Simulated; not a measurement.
Method: the program with r2SCAN-D4/def2-SVP. No frequencies were computed at this level; a stability line speaks of the orbitals, not of the geometry.

Input:
```yaml
crystal:
  periodic: [false, false, false]
  atoms:
    - { symbol: Ni, position_ang: [-0.063531, 0.023644, -0.227026] }
    - { symbol: O, position_ang: [-1.391653, -1.004439, 0.174111] }
    - { symbol: H, position_ang: [-2.328014, -0.988124, -0.031368] }
    - { symbol: O, position_ang: [1.436733, 0.84737, -0.457869] }
    - { symbol: H, position_ang: [1.671938, 1.644432, -0.936706] }
basis:
  gaussian: { orbitals: def2-svp }
hamiltonian:
  xc: r2scan
  dispersion: d4
relax:
  max_steps: 150
magnetization:
  spin_polarized: true
  initial_magnetization: 2
```

Output:

```
WARN dft: RAYON_NUM_THREADS=2 ignored (pool sized by the plan → 2); use --threads N
Functional definition: r2SCAN
794 factors; their error is unknown
mean field evaluation 1: about -45149.4091 eV, gradient 5.2e1 eV
mean field evaluation 2: about -45084.1433 eV, gradient 1.3e2 eV
mean field evaluation 4: about -45159.0775 eV, gradient 6.3e0 eV
mean field evaluation 8: about -45159.3752 eV, gradient 1.2e0 eV
mean field evaluation 16: about -45159.3558 eV, gradient 1.2e-2 eV
mean field evaluation 32: about -45159.4127 eV, gradient 2.3e-5 eV
mean field evaluation 64: about -45158.9391 eV, gradient 5.6e0 eV
mean field evaluation 96: about -45159.4101 eV, gradient 1.5e-8 eV
mean field -45159.41272280 eV, -1659.5778074137 hartree, gradient 4.2e-8 eV, S^2 2.004567; 7 other end points of the search recorded, 0 dependent functions left out
reference -45159.41274364 eV, -1659.5778081794 hartree; 24, 22 occupied and 45, 47 virtual orbitals, 794 factors
relax step   1: F+E_penalty+E_count = -45159.42559851 eV  Δ(F+E_penalty+E_count) = +0.000e0 eV  max|allowed force component| = 4.402e-1 eV/Å  Δτ_max = 0.0000 Å  (517 SCF iters, accepted)
these checks for a lower state are left out or cut short: starts, cluster_reference, orbital_swaps, neighbouring_geometries, increment
794 factors; their error is unknown
mean field evaluation 128: about -45159.4353 eV, gradient 5.1e-3 eV
mean field -45159.43836464 eV, -1659.5787497338 hartree, gradient 6.6e-6 eV, S^2 2.004807; 1 other end points of the search recorded, 0 dependent functions left out
reference -45159.43838556 eV, -1659.5787505027 hartree; 24, 22 occupied and 45, 47 virtual orbitals, 794 factors
relax step   2: F+E_penalty+E_count = -45159.45123891 eV  Δ(F+E_penalty+E_count) = -2.564e-2 eV  max|allowed force component| = 3.622e-1 eV/Å  Δτ_max = 0.0499 Å  (286 SCF iters, accepted)
these checks for a lower state are left out or cut short: starts, cluster_reference, orbital_swaps, neighbouring_geometries, increment
794 factors; their error is unknown
mean field evaluation 160: about -45159.4974 eV, gradient 6.1e-2 eV
mean field evaluation 192: about -45159.4977 eV, gradient 1.6e-6 eV
mean field -45159.49772102 eV, -1659.5809310405 hartree, gradient 2.4e-9 eV, S^2 2.005192; 1 other end points of the search recorded, 0 dependent functions left out
reference -45159.49774239 eV, -1659.5809318259 hartree; 24, 22 occupied and 45, 47 virtual orbitals, 794 factors
relax step   3: F+E_penalty+E_count = -45159.51059899 eV  Δ(F+E_penalty+E_count) = -5.936e-2 eV  max|allowed force component| = 3.745e-1 eV/Å  Δτ_max = 0.1949 Å  (281 SCF iters, accepted)
these checks for a lower state are left out or cut short: starts, cluster_reference, orbital_swaps, neighbouring_geometries, increment
794 factors; their error is unknown
mean field evaluation 224: about -45159.3690 eV, gradient 4.6e-5 eV
mean field -45159.36904537 eV, -1659.5762022975 hartree, gradient 1.7e-7 eV, S^2 2.004891; 0 other end points of the search recorded, 0 dependent functions left out
reference -45159.36906660 eV, -1659.5762030779 hartree; 24, 22 occupied and 45, 47 virtual orbitals, 794 factors
relax step   4: F+E_penalty+E_count = -45159.38194330 eV  Δ(F+E_penalty+E_count) = +1.287e-1 eV  max|allowed force component| = 2.437e0 eV/Å  Δτ_max = 0.1903 Å  (150 SCF iters, rejected (line search))
these checks for a lower state are left out or cut short: starts, cluster_reference, orbital_swaps, neighbouring_geometries, increment
794 factors; their error is unknown
mean field evaluation 256: about -45159.5180 eV, gradient 2.6e-6 eV
mean field -45159.51804248 eV, -1659.5816778406 hartree, gradient 9.2e-8 eV, S^2 2.005123; 0 other end points of the search recorded, 0 dependent functions left out
reference -45159.51806402 eV, -1659.5816786318 hartree; 24, 22 occupied and 45, 47 virtual orbitals, 794 factors
relax step   5: F+E_penalty+E_count = -45159.53097154 eV  Δ(F+E_penalty+E_count) = -2.037e-2 eV  max|allowed force component| = 1.608e-1 eV/Å  Δτ_max = 0.0952 Å  (161 SCF iters, accepted)
these checks for a lower state are left out or cut short: starts, cluster_reference, orbital_swaps, neighbouring_geometries, increment
794 factors; their error is unknown
mean field -45159.52934578 eV, -1659.5820932289 hartree, gradient 1.6e-7 eV, S^2 2.004830; 0 other end points of the search recorded, 0 dependent functions left out
reference -45159.52936739 eV, -1659.5820940233 hartree; 24, 22 occupied and 45, 47 virtual orbitals, 794 factors
relax step   6: F+E_penalty+E_count = -45159.54231738 eV  Δ(F+E_penalty+E_count) = -1.135e-2 eV  max|allowed force component| = 1.947e-1 eV/Å  Δτ_max = 0.0999 Å  (141 SCF iters, accepted)
these checks for a lower state are left out or cut short: starts, cluster_reference, orbital_swaps, neighbouring_geometries, increment
794 factors; their error is unknown
mean field evaluation 288: about -45159.5601 eV, gradient 1.9e-2 eV
mean field -45159.53138750 eV, -1659.5821682608 hartree, gradient 2.1e-7 eV, S^2 2.004741; 0 other end points of the search recorded, 0 dependent functions left out
reference -45159.53140910 eV, -1659.5821690546 hartree; 24, 22 occupied and 45, 47 virtual orbitals, 794 factors
relax step   7: F+E_penalty+E_count = -45159.54435580 eV  Δ(F+E_penalty+E_count) = -2.038e-3 eV  max|allowed force component| = 4.202e-2 eV/Å  Δτ_max = 0.0223 Å  (138 SCF iters, accepted)
these checks for a lower state are left out or cut short: starts, cluster_reference, orbital_swaps, neighbouring_geometries, increment
794 factors; their error is unknown
mean field evaluation 320: about -45159.5323 eV, gradient 2.8e-5 eV
mean field -45159.53233672 eV, -1659.5822031440 hartree, gradient 2.4e-7 eV, S^2 2.004612; 0 other end points of the search recorded, 0 dependent functions left out
reference -45159.53235830 eV, -1659.5822039371 hartree; 24, 22 occupied and 45, 47 virtual orbitals, 794 factors
relax step   8: F+E_penalty+E_count = -45159.54529847 eV  Δ(F+E_penalty+E_count) = -9.427e-4 eV  max|allowed force component| = 1.500e-2 eV/Å  Δτ_max = 0.0283 Å  (135 SCF iters, accepted)
these checks for a lower state are left out or cut short: starts, cluster_reference, orbital_swaps, neighbouring_geometries, increment
794 factors; their error is unknown
mean field evaluation 352: about -45159.5323 eV, gradient 8.7e-8 eV
mean field -45159.53228066 eV, -1659.5822010838 hartree, gradient 8.7e-8 eV, S^2 2.004554; 0 other end points of the search recorded, 0 dependent functions left out
reference -45159.53230226 eV, -1659.5822018777 hartree; 24, 22 occupied and 45, 47 virtual orbitals, 794 factors
relax step   9: F+E_penalty+E_count = -45159.54523796 eV  Δ(F+E_penalty+E_count) = +6.051e-5 eV  max|allowed force component| = 1.520e-1 eV/Å  Δτ_max = 0.0371 Å  (139 SCF iters, rejected (line search))
these checks for a lower state are left out or cut short: starts, cluster_reference, orbital_swaps, neighbouring_geometries, increment
794 factors; their error is unknown
mean field -45159.53283399 eV, -1659.5822214183 hartree, gradient 2.5e-7 eV, S^2 2.004590; 0 other end points of the search recorded, 0 dependent functions left out
reference -45159.53285558 eV, -1659.5822222118 hartree; 24, 22 occupied and 45, 47 virtual orbitals, 794 factors
relax step  10: F+E_penalty+E_count = -45159.54579089 eV  Δ(F+E_penalty+E_count) = -4.924e-4 eV  max|allowed force component| = 8.961e-3 eV/Å  Δτ_max = 0.0186 Å  (127 SCF iters, accepted)
these checks for a lower state are left out or cut short: starts, cluster_reference, orbital_swaps, neighbouring_geometries, increment
794 factors; their error is unknown
mean field evaluation 384: about -45159.5331 eV, gradient 4.0e-6 eV
mean field -45159.53312856 eV, -1659.5822322438 hartree, gradient 2.0e-7 eV, S^2 2.004522; 0 other end points of the search recorded, 0 dependent functions left out
reference -45159.53315019 eV, -1659.5822330385 hartree; 24, 22 occupied and 45, 47 virtual orbitals, 794 factors
relax step  11: F+E_penalty+E_count = -45159.54607720 eV  Δ(F+E_penalty+E_count) = -2.863e-4 eV  max|allowed force component| = 7.253e-2 eV/Å  Δτ_max = 0.0427 Å  (127 SCF iters, accepted)
these checks for a lower state are left out or cut short: starts, cluster_reference, orbital_swaps, neighbouring_geometries, increment
794 factors; their error is unknown
mean field evaluation 416: about -45159.5322 eV, gradient 4.9e-8 eV
mean field -45159.53219022 eV, -1659.5821977603 hartree, gradient 8.1e-8 eV, S^2 2.004596; 0 other end points of the search recorded, 0 dependent functions left out
reference -45159.53221182 eV, -1659.5821985541 hartree; 24, 22 occupied and 45, 47 virtual orbitals, 794 factors
relax step  12: F+E_penalty+E_count = -45159.54513175 eV  Δ(F+E_penalty+E_count) = +9.455e-4 eV  max|allowed force component| = 6.187e-2 eV/Å  Δτ_max = 0.0231 Å  (140 SCF iters, rejected (line search))
these checks for a lower state are left out or cut short: starts, cluster_reference, orbital_swaps, neighbouring_geometries, increment
794 factors; their error is unknown
mean field -45159.53325156 eV, -1659.5822367636 hartree, gradient 8.9e-8 eV, S^2 2.004532; 0 other end points of the search recorded, 0 dependent functions left out
reference -45159.53327318 eV, -1659.5822375582 hartree; 24, 22 occupied and 45, 47 virtual orbitals, 794 factors
relax step  13: F+E_penalty+E_count = -45159.54619930 eV  Δ(F+E_penalty+E_count) = -1.221e-4 eV  max|allowed force component| = 6.022e-3 eV/Å  Δτ_max = 0.0038 Å  (132 SCF iters, accepted)
794 factors; their error is unknown
mean field evaluation 448: about -45159.4188 eV, gradient 2.4e0 eV
mean field evaluation 480: about -45159.5287 eV, gradient 1.3e-1 eV
mean field -45159.53325156 eV, -1659.5822367636 hartree, gradient 8.9e-8 eV, S^2 2.004532; 7 other end points of the search recorded, 0 dependent functions left out
reference -45159.53327318 eV, -1659.5822375582 hartree; 24, 22 occupied and 45, 47 virtual orbitals, 794 factors
Total energy: -45159.54622092 eV, -1659.5827133790 hartree
Atom 0 at     0.046611    -0.111711    -0.121337 Å, force    -0.001063     0.001775    -0.001459 eV/Å
Atom 1 at    -1.385891    -1.058787    -0.084973 Å, force     0.006022     0.002741     0.000313 eV/Å
Atom 2 at    -2.305523    -0.853336     0.107197 Å, force    -0.000367     0.000292    -0.000024 eV/Å
Atom 3 at     1.318645     1.026694    -0.312162 Å, force    -0.004199    -0.004430     0.000531 eV/Å
Atom 4 at     1.651630     1.520023    -1.067583 Å, force    -0.000394    -0.000377     0.000639 eV/Å
Dipole moment:    -0.132199     0.157349    -0.126773 e Å
```

Cost: about 3 core-minutes (a rough figure).
